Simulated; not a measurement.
Problem. Species: Th27+. Configuration: [Xe] 4f7 6s2 (not the ground configuration). Method: Dirac Kohn-Sham, PBE, spin-unpolarised, spherical densities, finite nucleus; open shells fill j = l - 1/2 first; Fermi nuclear charge, rms radius 5.7848 fm; computed with a radial shooting solver on a logarithmic mesh with Libxc functionals. Some entries of the table are withheld. Estimate them.

orbital,occ.,eigenvalue (eV),r(max) (bohr)
1s1/2,2,-110562.2,0.008453
2s1/2,2,-21227.30,0.05022
2p1/2,2,-20502.72,(1)
2p3/2,4,-17072.55,(2)
3s1/2,2,-6003.515,0.1415
3p1/2,2,-5672.252,(3)
3p3/2,4,-4883.073,(4)
3d3/2,4,-4349.916,0.1143
3d5/2,6,-4187.986,0.1189
4s1/2,2,-2124.230,(5)
4p1/2,2,-1975.405,(6)
4p3/2,4,-1755.725,(7)
4d3/2,4,-1517.090,0.3244
4d5/2,6,-1474.670,0.3332
4f5/2,6,-1169.924,0.2783
4f7/2,1,-1158.140,0.2819
5s1/2,2,-970.9575,0.6097
5p1/2,2,-906.3095,0.6193
5p3/2,4,-835.7751,0.6711
6s1/2,2,-553.8879,1.064

Solution. 
(1) 2p1/2 r(max) (bohr): 0.03602
(2) 2p3/2 r(max) (bohr): 0.04470
(3) 3p1/2 r(max) (bohr): 0.1311
(4) 3p3/2 r(max) (bohr): 0.1483
(5) 4s1/2 r(max) (bohr): 0.3113
(6) 4p1/2 r(max) (bohr): 0.3068
(7) 4p3/2 r(max) (bohr): 0.3383

Timing: the calculation behind this took 0.12 s on one thread of Arm Neoverse V2. The host was shared with other jobs.
